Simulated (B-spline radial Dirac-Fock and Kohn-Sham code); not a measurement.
# Ionisation of each subshell: Mt⁹⁷⁺

System: Mt⁹⁷⁺, configuration [Ne] 3s2 (predicted ground configuration); nuclear rms radius 6.0196 fm (A = 277).

Level of theory: relaxed Dirac-Fock hole states (ΔSCF) with Breit and QED corrections and a finite nucleus; a radial finite-basis atomic code. The model has no electron correlation. Energies are counted from the vacuum level.

All terms are in eV, carry their sign (relaxation lowers the binding energy) and add up to the binding energy; ⟨r⟩ is the mean radius of the orbital in the initial state.

```
  subshell  −ε (Koopmans)  relaxation    Gaunt  retardation      QED  binding energy  ⟨r⟩ (bohr)
    K (1s)       189996.9      -39.41  -930.65        79.21  -479.59        188626.5       0.010
   L1 (2s)        46633.2       -5.51  -121.23         9.46   -92.36         46423.6       0.042
L2 (2p1/2)        45720.2       -9.57  -204.16        11.82   -18.42         45499.9       0.033
L3 (2p3/2)        36177.8       -4.52  -107.06        29.14   -15.09         36080.3       0.045
   M1 (3s)        18720.0       -0.38   -33.06         3.75   -24.14         18666.2       0.105
```

For the deepest level, K (1s), the Breit terms make up -0.451 % of the binding energy, QED -0.254 % and orbital relaxation -0.021 %.

Spin-orbit splittings: 2p 9419.6 eV.

Going to the tabulated ground configuration of the next ion removes an electron from M1 (3s), computed at 18666.2 eV. NIST lists 18700 ± 400 eV as the ionisation energy of this species (theoretical), +33.85 eV from the computed value, within the stated uncertainty.
